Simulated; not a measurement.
Task: Charge is removed step by step from the 4d up level of the lead ion Pb44+, starting from [Kr] 4d(up 2, down 0). Calculated with a radial shooting solver on a logarithmic mesh with Libxc functionals: non-relativistic Kohn-Sham, PBE, spin-polarised, spherical densities, point nucleus; relativity is left out, which matters for an element this heavy. At the starting occupation the eigenvalue is -2177.7 eV. Estimate the energy to remove one whole electron from this level, the eigenvalue at the end, and how far E(n) bends from a straight line.

Result: Delta-SCF 2208.7 eV; final eigenvalue -2239.7 eV; the deviation from the straight line is -7.751 eV at 0.5 electron removed, the largest on the grid computed. Slater's transition state (half an electron removed) gives 2208.7 eV. Integrating minus the eigenvalue over the occupation (Janak's theorem) gives 2208.7 eV. The mean slope of the eigenvalue, de/dn, is 62.0 eV per electron. Ionisation energy of Pb44+ in the NIST Atomic Spectra Database: 2230 eV (theoretical).

Run times: 11 timed runs behind this took 0.1 s of wall time each, on one thread (processor not recorded).
